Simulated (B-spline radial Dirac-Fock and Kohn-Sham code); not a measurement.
# Diagram lines of At²⁶⁺

System: the At²⁶⁺ ion, configuration [Kr] 4d10 4f13.

The computed values come from a radial finite-basis atomic code: ΔSCF Dirac-Fock with Breit, self-energy and vacuum polarisation, finite nucleus, configuration average. A line energy is the difference of two single-hole energies; the list is a selection of electric-dipole transitions between resolved j subshells. Correlation energy is missing from these numbers.

```
        line  energy (keV)  wavelength (Å)
 Kβ2' (K-N3)        95.031         0.13047
Kβ2'' (K-N2)        94.879         0.13068
  Kβ1 (K-M3)        92.338         0.13427
  Kβ3 (K-M2)        91.751         0.13513
  Kα1 (K-L3)        81.526         0.15208
  Kα2 (K-L2)        78.954         0.15703
 Lγ3 (L1-N3)        16.784         0.73868
 Lγ2 (L1-N2)        16.632         0.74544
 Lγ1 (L2-N4)        16.304         0.76047
 Lγ5 (L2-N1)        15.785         0.78547
 Lβ3 (L1-M3)        14.092         0.87982
 Lβ1 (L2-M4)        13.893         0.89243
 Lβ2 (L3-N5)        13.760         0.90103
Lβ15 (L3-N4)        13.731         0.90293
 Lβ4 (L1-M2)        13.505         0.91809
 Lβ6 (L3-N1)        13.212         0.93839
  Lη (L2-M1)        12.480         0.99348
 Lα1 (L3-M5)        11.442          1.0835
 Lα2 (L3-M4)        11.321          1.0952
  Lℓ (L3-M1)        9.9076          1.2514
```
